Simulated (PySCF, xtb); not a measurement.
In(H)(Cl)2(HOMe) (CH5Cl2InO), SMILES OC.[Cl][InH][Cl] (of its parts, which are bonded in the computed structure), neutral, multiplicity 1.

GFN2-xTB run with xtb 6.7.1 at its own geometry gives an orbital gap of 4.51 eV and a dipole moment of 4.12 D.

Geometry: PBE0-D3(BJ)/def2-SVP. The def2 effective core potentials stand for the cores of In; spin–orbit coupling is left out.

Task: What does PySCF with M06-2X/def2-TZVP give? (The exact figures need the calculation; the answer reports its results.)

Result: gap 9.44 eV (levels -9.76 and -0.32 eV), dipole 3.90 D.
